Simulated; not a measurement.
Reactions of tetramethylsilane (`C[Si](C)(C)C`).

Gas-phase electronic energies from the program, PBE0-D4/def2-TZVP geometries. CCSD(T)/CBS is the MP2 limit (def2-TZVPP, def2-QZVPP) plus CCSD(T) − MP2 in def2-TZVPP, frozen cores. This one scheme is used for every species. DFT in def2-TZVPP. One conformer a species, not always the lowest. Close contacts that the SMILES don't draw, and that count in the energies: O···B 1.66 Å in `BC(O)O`; O···B 1.65 Å in `BC(O)OC`.

| reaction | CCSD(T)/CBS(def2) (kcal/mol) |
| --- | --- |
| `C[Si](C)(C)C` + `C[Si](C)(F)F` → `C[Si](C)(C)C[Si](C)(F)F` + CH₄ | ? |
| `C[Si](C)(C)C` + `[F][AlH][F]` → `C[Si](C)(C)[Al]([F])[F]` + CH₄ | -1.2 |
| `C[Si](C)(C)C` + `NC(=O)[SiH2]Cl` → `CNC(=O)[SiH2]Cl` + `C[SiH](C)C` | ? |
| `C[Si](C)(C)C` + NH₃ → `C[Si](C)(C)N` + CH₄ | -13.6 |
| `C[Si](C)(C)C` + H₂ → `C[SiH](C)C` + CH₄ | -5.6 |
| `C[Si](C)(C)C` + `C[Si](F)(F)CO` → `C[Si](C)(C)C[Si](C)(F)F` + CH₃OH | -7.8 |
| `C[Si](C)(C)C` + `NBS` → `CNBS` + `C[SiH](C)C` | 18.3 |
| `C[Si](C)(C)C` + `BC(O)O` → `BC(O)OC` + `C[SiH](C)C` | 19.9 |
| `C[Si](C)(C)C` + NH₃ → CH₃NH₂ + `C[SiH](C)C` | ? |

Task: Fill in the missing values. (Best estimate.)

Result: Computed: `C[Si](C)(C)C` + `C[Si](C)(F)F` → `C[Si](C)(C)C[Si](C)(F)F` + CH₄: -4.0 kcal/mol; `C[Si](C)(C)C` + `NC(=O)[SiH2]Cl` → `CNC(=O)[SiH2]Cl` + `C[SiH](C)C`: +15.0 kcal/mol; `C[Si](C)(C)C` + NH₃ → CH₃NH₂ + `C[SiH](C)C`: +21.1 kcal/mol.

Largest T1 diagnostic: 0.015, for `NC(=O)[SiH2]Cl`.

Wall-clock times of runs on species here (2 to 23 atoms): PBE0-D4/def2-TZVPP single point (19 runs), 0.05 to 7 s each on 2 to 8 threads, plus one NVIDIA H100 GPU for 4 of the runs; PBE0-D4/def2-TZVP vibrational analysis (15 runs), 0.15 s to 4.1 min each on 2 to 8 threads, plus one NVIDIA H100 GPU for one of the runs. They ran on various AMD EPYC and Arm Neoverse processors (where recorded). Some hosts and some GPUs were shared, so the times are rough. The program was a development build.
